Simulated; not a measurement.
`O=C[SiH](O)Cl`. The species carries charge 0 and has multiplicity 1.

```xyz
8

O    -1.789    0.115   -0.749
C    -1.102    0.583    0.129
Si    0.732    0.018    0.206
O     0.949   -0.895   -1.119
Cl    0.909   -1.034    1.957
H    -1.552    1.280    0.870
H     1.728    1.107    0.244
H     0.125   -1.173   -1.538
```

Task: List the harmonic frequencies (cm⁻¹, unscaled) at PBE0-D4/def2-TZVP. (Best estimate.)

Result: The calculation gave: 78, 149, 185, 261, 366, 429, 546, 630, 755, 816, 903, 917, 963, 1380, 1767, 2269, 2883, 3838.

Task: Is this a minimum?

Result: Yes, all 18 modes are real.

Task: Give the ideal-gas thermochemistry at 298.15 K and 1 bar (rigid rotor, harmonic oscillator; point group C1, symmetry number 1).

Result: Zero-point energy 114.5 kJ/mol; H(298) − E = 134.3 kJ/mol; entropy 341.6 J/(mol·K), of which translation 167.5, rotation 114.2, vibration 59.9; G(298) − E = 32.4 kJ/mol. Modes under 100 cm⁻¹ are hindered rotations or soft bends, so the harmonic entropy is rough.

Wall-clock times of runs on this molecule (8 atoms): PBE0-D4/def2-TZVP relaxation, 34 s; PBE0-D4/def2-TZVP vibrational analysis, 1.8 min. They ran on 2 threads of Intel Xeon Platinum 8581C. The hosts were shared, so the times are rough. The program was a development build.
